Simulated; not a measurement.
Consider the ligand exchange at the Si–C bond: `O/C(=C\F)[SiH2]F` + `C[SiH2]N` → `C[SiH2]N[SiH2]F` + `O/C=C\F`.

Isolated molecules relaxed with PBE0-D4/def2-TZVP; ΔE leaves out vibrations. CCSD(T)/CBS adds triple-zeta CCSD(T) − MP2 to the extrapolated MP2 energy (def2 sets, frozen cores). Double bonds are as drawn, so ΔE can hold a change between cis and trans. One conformer a species, not always the lowest.

```tsv
species	HF/def2-QZVPP energy (Eh)
`O/C(=C\F)[SiH2]F`	-640.96214
`C[SiH2]N`	-385.42903
`C[SiH2]N[SiH2]F`	-774.56028
`O/C=C\F`	-251.86464
```

Work out ΔE.

ΔE = (-774.56028) + (-251.86464) − (-640.96214) − (-385.42903) = -0.03375 Eh = -88.6 kJ/mol. CCSD(T)/CBS gives -81.8 kJ/mol.

Largest T1 diagnostic among the species: 0.013.

In def2-TZVPP, CCSD(T) changes the Hartree–Fock value by +5.7 kJ/mol (the triples alone add +1.1 kJ/mol) and MP2 changes it by +4.9 kJ/mol. From PBE to PBE0 (25 % exact exchange), in def2-TZVPP and without D4, ΔE moves by −3.8 kJ/mol.

Wall-clock times of runs on species here (7 to 13 atoms): PBE0-D4/def2-TZVPP single point (4 runs), 1.9 to 3.9 s each; CCSD(T)/def2-TZVPP single point (4 runs), 40 s to 4.8 min each. They ran on 2 to 4 threads of Arm Neoverse V1 or Arm Neoverse V2 (where recorded). Some hosts were shared, and the program was a development build.
